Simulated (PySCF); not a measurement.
## Unknown compound

The spectra below were simulated for a compound C4F6.

¹³C{¹H} NMR (computed): δ 124.3 (C, 2C), 79.3 (C, 2C).

- σ from GIAO-B97-2/pcSseg-2
- geometry: PBE0-D3(BJ)/def2-TZVP
- code: PySCF
- no solvent model, one averaged value for each set of equivalent atoms, one computed conformer, relativity neglected

Chemical shifts δ = σref − σ; ¹³C (σref 185.38) vs TMS, all at this level.

Question: What is the structure?

Answer: 
1. The formula gives 2 degrees of unsaturation (no ring in the answer).
2. 2 carbon signals for 4 carbons: some carbons are equivalent by symmetry or fast rotation.
3. Carbon types of the structure: 4 × C.
4. δC 124.3: CF3 carbon; 3 electronegative neighbours deshield it.
5. δC 79.3: alkyne carbon; the triple bond shields along its axis, which puts it between sp3 and sp2 carbons.

These data were computed for CF3C≡CCF3.

The shifts were computed for this structure.

Splittings by ¹⁹F in the carbon and heteronuclear signals aren't shown, as no couplings were computed. Shifts are as computed. Against solution values, carbons near 30 ppm lie about +3 ppm off and those near 130 ppm about +7 ppm. Of 1211 compounds with measured shifts, 218 miss one by over three times the rms of a fit or turn the order of signals round; such compounds aren't used in these exercises.

The B97-2/pcSseg-2 NMR shielding run behind this (10 atoms in its input) needed 36 s of wall time on one thread of AMD EPYC 9R45, with a peak memory of 1.5 GiB. The host was shared, so the time is rough.
